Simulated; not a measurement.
Results of a calculation; reference values are marked as such.
Mc, configuration [Rn] 5f14 6d10 7s2 7p3 (a chosen configuration; the ground configuration is not known).

Code: a radial shooting solver on a logarithmic mesh with Libxc functionals. Model: Dirac Kohn-Sham, PBE, spin-unpolarised, spherical densities, finite nucleus; open shells fill j = l - 1/2 first; Fermi nuclear charge, rms radius 6.1 fm (estimated from 0.836 A^(1/3) + 0.57 fm).

Energy parts (Ry):
| part | energy |
|---|---|
| total | -101959.9690 |
| kinetic | 150319.5418 |
| electron-nucleus | -286761.4034 |
| Hartree | 35968.2852 |
| exchange-correlation | -1486.3926 |

Orbitals (lengths in bohr, moments of r in powers of bohr; <r^-3> diverges for s and p1/2; r(90%) holds 90 % of the orbital's charge):
[
 {"orbital": "1s1/2", "occ.": "2", "eigenvalue (Ry)": "-15132.70", "<r^-3>": "-", "r(90%)": "0.0179", "<r^4>": "5.250e-08"},
 {"orbital": "2s1/2", "occ.": "2", "eigenvalue (Ry)": "-3116.136", "<r^-3>": "-", "r(90%)": "0.0620", "<r^4>": "6.154e-06"},
 {"orbital": "2p1/2", "occ.": "2", "eigenvalue (Ry)": "-3046.892", "<r^-3>": "-", "r(90%)": "0.0519", "<r^4>": "3.120e-06"},
 {"orbital": "2p3/2", "occ.": "4", "eigenvalue (Ry)": "-2117.252", "<r^-3>": "82240", "r(90%)": "0.0706", "<r^4>": "0.00001039"},
 {"orbital": "3s1/2", "occ.": "2", "eigenvalue (Ry)": "-840.3479", "<r^-3>": "-", "r(90%)": "0.152", "<r^4>": "0.0002238"},
 {"orbital": "3p1/2", "occ.": "2", "eigenvalue (Ry)": "-804.2513", "<r^-3>": "-", "r(90%)": "0.144", "<r^4>": "0.0001777"},
 {"orbital": "3p3/2", "occ.": "4", "eigenvalue (Ry)": "-578.4318", "<r^-3>": "22660", "r(90%)": "0.178", "<r^4>": "0.0004215"},
 {"orbital": "3d3/2", "occ.": "4", "eigenvalue (Ry)": "-519.7842", "<r^-3>": "4114", "r(90%)": "0.157", "<r^4>": "0.0002518"},
 {"orbital": "3d5/2", "occ.": "6", "eigenvalue (Ry)": "-482.6056", "<r^-3>": "2668", "r(90%)": "0.166", "<r^4>": "0.0003113"},
 {"orbital": "4s1/2", "occ.": "2", "eigenvalue (Ry)": "-243.4181", "<r^-3>": "-", "r(90%)": "0.314", "<r^4>": "0.004190"},
 {"orbital": "4p1/2", "occ.": "2", "eigenvalue (Ry)": "-225.2238", "<r^-3>": "-", "r(90%)": "0.310", "<r^4>": "0.003982"},
 {"orbital": "4p3/2", "occ.": "4", "eigenvalue (Ry)": "-160.3156", "<r^-3>": "6732", "r(90%)": "0.372", "<r^4>": "0.008321"},
 {"orbital": "4d3/2", "occ.": "4", "eigenvalue (Ry)": "-131.6104", "<r^-3>": "1202", "r(90%)": "0.368", "<r^4>": "0.007795"},
 {"orbital": "4d5/2", "occ.": "6", "eigenvalue (Ry)": "-121.4558", "<r^-3>": "749.4", "r(90%)": "0.384", "<r^4>": "0.009256"},
 {"orbital": "4f5/2", "occ.": "6", "eigenvalue (Ry)": "-83.86724", "<r^-3>": "205.7", "r(90%)": "0.365", "<r^4>": "0.007403"},
 {"orbital": "4f7/2", "occ.": "8", "eigenvalue (Ry)": "-80.85329", "<r^-3>": "185.2", "r(90%)": "0.372", "<r^4>": "0.008016"},
 {"orbital": "5s1/2", "occ.": "2", "eigenvalue (Ry)": "-64.95171", "<r^-3>": "-", "r(90%)": "0.605", "<r^4>": "0.05952"},
 {"orbital": "5p1/2", "occ.": "2", "eigenvalue (Ry)": "-56.62529", "<r^-3>": "-", "r(90%)": "0.617", "<r^4>": "0.06395"},
 {"orbital": "5p3/2", "occ.": "4", "eigenvalue (Ry)": "-37.68836", "<r^-3>": "1959", "r(90%)": "0.739", "<r^4>": "0.1315"},
 {"orbital": "5d3/2", "occ.": "4", "eigenvalue (Ry)": "-25.45618", "<r^-3>": "319.0", "r(90%)": "0.789", "<r^4>": "0.1694"},
 {"orbital": "5d5/2", "occ.": "6", "eigenvalue (Ry)": "-22.82865", "<r^-3>": "194.7", "r(90%)": "0.825", "<r^4>": "0.2024"},
 {"orbital": "6s1/2", "occ.": "2", "eigenvalue (Ry)": "-12.66633", "<r^-3>": "-", "r(90%)": "1.21", "<r^4>": "0.9659"},
 {"orbital": "6p1/2", "occ.": "2", "eigenvalue (Ry)": "-9.53193", "<r^-3>": "-", "r(90%)": "1.29", "<r^4>": "1.240"},
 {"orbital": "5f5/2", "occ.": "6", "eigenvalue (Ry)": "-8.27222", "<r^-3>": "41.12", "r(90%)": "0.972", "<r^4>": "0.3886"},
 {"orbital": "5f7/2", "occ.": "8", "eigenvalue (Ry)": "-7.68902", "<r^-3>": "36.39", "r(90%)": "0.996", "<r^4>": "0.4277"},
 {"orbital": "6p3/2", "occ.": "4", "eigenvalue (Ry)": "-5.31310", "<r^-3>": "408.2", "r(90%)": "1.62", "<r^4>": "3.015"},
 {"orbital": "6d3/2", "occ.": "4", "eigenvalue (Ry)": "-1.65479", "<r^-3>": "45.44", "r(90%)": "2.10", "<r^4>": "8.732"},
 {"orbital": "6d5/2", "occ.": "6", "eigenvalue (Ry)": "-1.29592", "<r^-3>": "25.80", "r(90%)": "2.28", "<r^4>": "12.00"},
 {"orbital": "7s1/2", "occ.": "2", "eigenvalue (Ry)": "-1.22716", "<r^-3>": "-", "r(90%)": "3.02", "<r^4>": "36.62"},
 {"orbital": "7p1/2", "occ.": "2", "eigenvalue (Ry)": "-0.54091", "<r^-3>": "-", "r(90%)": "3.83", "<r^4>": "95.06"},
 {"orbital": "7p3/2", "occ.": "1", "eigenvalue (Ry)": "-0.18840", "<r^-3>": "25.28", "r(90%)": "5.96", "<r^4>": "555.2"}
]

The highest occupied level is 7p3/2 at -2.563 eV. The density falls to 0.001 e/bohr^3 at r = 4.69 bohr. The electron density at the nucleus is 4.61e+07 e/bohr^3.

The calculation behind this needed 0.32 s on one thread of Arm Neoverse N1. The host was shared with other jobs.
